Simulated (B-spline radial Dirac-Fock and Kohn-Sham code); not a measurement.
Compton profile of Bk⁺

System: Bk⁺, [Rn] 5f7 6d2 7s1 (not the ground configuration).

Input file task.json (cfg lists n, l and occupation; rrms is the nuclear radius in fm):

```json
{"items": [{
  "Z": 97,
  "q": 1,
  "cfg": [[1, 0, 2], [2, 0, 2], [2, 1, 6], [3, 0, 2], [3, 1, 6], [3, 2, 10], [4, 0, 2], [4, 1, 6], [4, 2, 10], [4, 3, 14], [5, 0, 2], [5, 1, 6], [5, 2, 10], [5, 3, 7], [6, 0, 2], [6, 1, 6], [6, 2, 2], [7, 0, 1]],
  "A": 247,
  "rrms": 5.8153,
  "do": ["scatter"],
  "s": [0.0, 0.03, 0.04, 0.06, 0.07, 0.09, 0.11, 0.15, 0.19, 0.24, 0.3, 0.38, 0.49, 0.62, 0.79, 1.01, 1.29, 1.64, 2.09, 2.66, 3.38, 4.31, 5.49],
  "pz": [0, 0.1, 0.14, 0.19, 0.27, 0.37, 0.51, 0.71, 0.98, 1.4, 1.9, 2.6, 3.6, 5.0, 7.0, 9.6, 13.0, 19.0, 26.0, 36.0, 49.0],
  "hv_scatter": [5000, 17479.3, 30000, 50000, 100000, 200000, 500000, 1000000]
}]}
```

Launch: `python xray_run.py task.json out`

The computed values come from a radial atomic solver: the impulse approximation on configuration-average Dirac-Fock orbitals. pz is in atomic units of momentum; subshell profiles are per electron, for a selection of subshells; open shells are spread over both j values by their weights.

```tsv
pz	J total	J 4p3/2	J 5p3/2	J 5d3/2	J 7s1/2
0	11.79	0.0736	0.155	0.128	1.46
0.1	11.65	0.0736	0.155	0.128	1.33
0.14	11.52	0.0736	0.155	0.128	1.22
0.19	11.33	0.0736	0.155	0.128	1.05
0.27	10.97	0.0736	0.155	0.128	0.749
0.37	10.53	0.0736	0.155	0.128	0.428
0.51	10.00	0.0736	0.155	0.128	0.168
0.71	9.315	0.0736	0.154	0.128	0.0771
0.98	8.285	0.0735	0.151	0.127	0.0707
1.4	6.831	0.0732	0.142	0.126	0.0296
1.9	5.777	0.0723	0.121	0.119	0.00698
2.6	4.826	0.0696	0.0819	0.0989	0.00513
3.6	3.592	0.0620	0.0347	0.0583	0.00240
5	2.494	0.0454	0.0129	0.0182	0.000605
7	1.829	0.0216	0.0112	0.00573	0.000451
9.6	1.245	0.00734	0.00418	0.00491	0.000102
13	0.7555	0.00555	0.00132	0.00175	6.93e-05
19	0.3737	0.00290	0.000858	0.000407	1.63e-05
26	0.1918	0.000602	0.000173	0.000345	6.73e-06
36	0.08795	0.000378	8.92e-05	0.000132	3.83e-06
49	0.03887	0.000247	6.07e-05	2.80e-05	< 1e-6
```

J(0) = 11.79. The 6p3/2 subshell gives the largest part, 13 %.

Mean momentum ⟨p⟩ by subshell (a.u.): 1s1/2 124, 2s1/2 43.9, 2p1/2 56.7, 2p3/2 44.0, 3s1/2 21.5, 3p1/2 25.6, 3p3/2 21.8, 3d3/2 26.2, 3d5/2 25.1, 4s1/2 11.6, 4p1/2 13.0, 4p3/2 11.5, 4d3/2 13.0, 4d5/2 12.5, 4f5/2 13.8, 4f7/2 13.6, 5s1/2 5.91, 5p1/2 6.37, 5p3/2 5.64, 5d3/2 5.78, 5d5/2 5.56, 5f5/2 4.60, 5f7/2 4.48, 6s1/2 2.54, 6p1/2 2.58, 6p3/2 2.16, 6d3/2 1.59, 6d5/2 1.50, 7s1/2 0.769.
